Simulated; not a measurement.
Values are calculated unless marked as measured or tabulated.
Kinetic energies: the exact non-interacting value of the Kohn-Sham orbitals and orbital-free approximations, as 100 (|E| - |E exact|)/|E exact|, negative where the magnitude is too small. Species: Li+ [He]; Yb2+ [Xe] 4f14; Og [Rn] 5f14 6d10 7s2 7p6; Zn2+ [Ar] 3d10; Mg2+ [Ne]. Level of theory: non-relativistic Kohn-Sham, PBE, spin-polarised, spherical densities, point nucleus (a radial shooting solver on a logarithmic mesh with Libxc functionals). Every spin shell is full or empty, so the densities are truly spherical. Functionals are evaluated on that one density, not self-consistently.

functional           Li+     Yb2+       Og     Zn2+     Mg2+
exact (hartree)  7.21521  13391.0  46322.7  1776.95  198.777
Thomas-Fermi       -9.95    -4.89    -4.08    -6.35    -7.91
von Weizsacker     0.00   -62.91   -68.94   -50.62   -33.37
TF + vW/9          +1.16    -0.77    -0.63    -0.87    -0.50
TF + vW/5         +10.05    +2.53    +2.13    +3.52    +5.42
LC94               +0.77    -0.05    +0.03    -0.11    +0.10
APBEK              +0.68    -0.02    +0.04    -0.02    +0.23
revAPBEK           +1.56    +0.13    +0.15    +0.22    +0.66
Perdew 92          +1.18    -0.76    -0.62    -0.86    -0.49
Thakkar            +1.04    -0.81    -0.89    -0.55    -0.01
Pearson            -3.73    -0.94    -0.74    -1.30    -1.98
LKT               +60.45   +16.70   +13.75   +23.38   +34.48
PG1               +52.90   +13.02   +10.68   +18.52   +28.25
DePristo-Kress     +1.07    -0.26    -0.21    -0.20    0.00

Run times: 5 timed runs behind this took 0.08 to 0.42 s of wall time each (median 0.19 s), on one thread (processor not recorded).
